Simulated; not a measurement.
The plutonium ion Pu2+, configuration [Rn] 5f6 (the NIST ground configuration). All-electron calculation, Dirac Kohn-Sham, BLYP, spin-unpolarised, spherical densities, finite nucleus; open shells fill j = l - 1/2 first; Fermi nuclear charge, rms radius 5.8948 fm. Program: a radial shooting solver on a logarithmic mesh with Libxc functionals.

Normalised radial functions P(r) = r R(r) (large component), r in bohr:

```
   r/bohr * 5p3/2, o 6p3/2, + 5f7/2 (the largest magnitude, 1.36, reaches the edge; | marks zero, & curves that meet)
0.0009624                             &
 0.001294                             &
  0.00174                             &
 0.002339                             &
 0.003145                             &*
 0.004228                             &*
 0.005684                             +&
 0.007642                             +o*
  0.01027                             +o *
   0.0137                             + o  *
  0.01842                             + o   *
  0.02477                             +  o    *
   0.0333                             +  o    *
  0.04478                             + o   *
   0.0602                             &+
  0.08094                      *   o  | +
   0.1088                  *      o   |   +
   0.1463                      *    o |     +
   0.1967                             |  o   *+
   0.2645                             |     o +       *
   0.3556                             | o +   *
    0.478                *      o +   |
   0.6427  *              +  o        |
   0.8641     *      +               o|
    1.162            +     *          |          o
    1.562               +          *  |                o
      2.1                    +        *             o
    2.823                        +    *       o
    3.796                          +  *  o
    5.103                            +*o
```

5p3/2: eigenvalue -219.13 eV, 3 radial nodes at r = 0.0608, 0.172, 0.404 bohr, <r> = 0.744 bohr, 90 % of the charge inside 1.06 bohr. 6p3/2: eigenvalue -32.970 eV, 4 radial nodes at r = 0.0606, 0.170, 0.389, 0.880 bohr, <r> = 1.84 bohr, 90 % of the charge inside 2.67 bohr. 5f7/2 (empty): eigenvalue -14.125 eV, 1 radial node at r = 0.422 bohr, <r> = 1.43 bohr, 90 % of the charge inside 2.38 bohr.

Run time: the calculation behind this took 0.25 s of wall time on one thread (processor not recorded).
